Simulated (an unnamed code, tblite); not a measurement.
Species of one formula, C4H12CuPS (singlet), each relaxed with r2SCAN-D4/def2-SVP in the unnamed code.

The xTB rows come from tblite. Correlated methods freeze 23 core orbitals.

A: At PBE-QIDH/def2-TZVP the test of the restricted singlet for broken spin symmetry was undecided. B: At PBE-QIDH/def2-TZVP the test of the restricted singlet for broken spin symmetry was undecided.

Other spin states weren't relaxed.

A: Cu(PMe3)(SMe) (C4H12CuPS)

B: Cu(SPMe3)Me (C4H12CuPS)

Q: Estimate their order by electronic energy at PBE-QIDH/def2-TZVP, counted from the lowest.

A: A (0.0) < B (18.1), in kJ/mol.

Q: Do the other levels pick the same lowest one?

A: All that were run do. Energies above each level's lowest (kJ/mol):

```json
{"level": "GFN1-xTB", "A": "0.0", "B": "16.9"}
{"level": "GFN2-xTB", "A": "0.0", "B": "24.8"}
{"level": "HF/def2-TZVP", "A": "0.0", "B": "44.4"}
{"level": "LDA (SPW92)/def2-TZVP", "A": "0.0", "B": "2.8"}
{"level": "PBE-D4/def2-SVP", "A": "0.0", "B": "22.9"}
{"level": "PBE-D4/def2-TZVP", "A": "0.0", "B": "14.9"}
{"level": "BLYP-D4/def2-TZVP", "A": "0.0", "B": "20.3"}
{"level": "r2SCAN-D4/def2-TZVP", "A": "0.0", "B": "13.1"}
{"level": "PBE0-D4/def2-SVP", "A": "0.0", "B": "25.6"}
{"level": "PBE0-D4/def2-TZVP", "A": "0.0", "B": "16.4"}
{"level": "PBE-QIDH/def2-TZVP", "A": "0.0", "B": "18.1"}
{"level": "RPA@PBE/def2-TZVP", "A": "0.0", "B": "25.7"}
{"level": "MP2/def2-TZVP", "A": "0.0", "B": "12.0"}
```
Point groups (tolerance 0.1 Å): A not assigned, B Cs. From def2-SVP to def2-TZVP the PBE0 values move by up to 9.2 kJ/mol, so results in the small set are rough.

Run times (inputs of 19 atoms), wall time on Arm Neoverse V1. For example: PBE0-D4/def2-TZVP single point in the unnamed code (2 runs), 13 to 14 s each on 4 threads. The hosts were shared, so the times are rough. The unnamed code was a development build.
